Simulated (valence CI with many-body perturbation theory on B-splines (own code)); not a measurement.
# Sensitivity of CI+MBPT for Db C

Computed by relativistic CI+MBPT: four valence electrons over a frozen Dirac-Fock core [He], a basis of 6 s, 6 p, 5 d, 3 f, 1 g functions for each j, with the one-electron correlation potential Σ1, the two-electron term Σ2, the three-electron term Σ3, Breit, model QED; selected CI, second order for the rest, scaled by the run's own slope (own B-spline code, finite nucleus).

No measured spectrum was set against this ion. As an estimate, large intervals hold to a few tenths of a per cent, small ones and those within an open d or f shell to about a per cent.

The reference run has the lowest level (2s^2 2p1/2^2) J=0 and an ionisation energy of 43778.0 eV. Its largest variational space holds 7296 state functions.

Levels are named by their leading jj configuration (3d3/2^4 stands for four electrons in 3d with j = 3/2), which in mixed levels can hold well under half, so a name can repeat and another be missing. Letters in brackets count levels of one name in rising energy.

Reference levels: (2s^2 2p1/2 2p3/2) J=1 7859, (2s^2 2p1/2 2p3/2) J=2 7872, (2s 2p1/2^2 2p3/2) J=2 8401, (2s 2p1/2^2 2p3/2) J=1 8549, (2s^2 2p3/2^2) J=2 15822, (2s^2 2p3/2^2) J=0 15931, (2s 2p1/2 2p3/2^2) J=2 [a] 16233, (2s 2p1/2 2p3/2^2) J=3 16275, (2s 2p1/2 2p3/2^2) J=0 16410, (2s 2p1/2 2p3/2^2) J=2 [b] 16444, (2s 2p1/2 2p3/2^2) J=1 [a] 16445, (2s 2p1/2 2p3/2^2) J=1 [b] 16452 eV.

Question: Rank these changes by the mean size of the shift of these levels, smallest first.
A. Breit term on → off; QED terms on → off
B. selection threshold (hartree) 2e-08 → 1e-05
C. Breit term on → off

Answer: B (6.2 cm⁻¹), C (1.1e+06 cm⁻¹), A (1.4e+06 cm⁻¹).

Cost: 4 timed runs behind this took 3.9 to 5.2 s of wall time each, on one thread of Arm Neoverse V2. The hosts were shared with other jobs, which can slow a run.
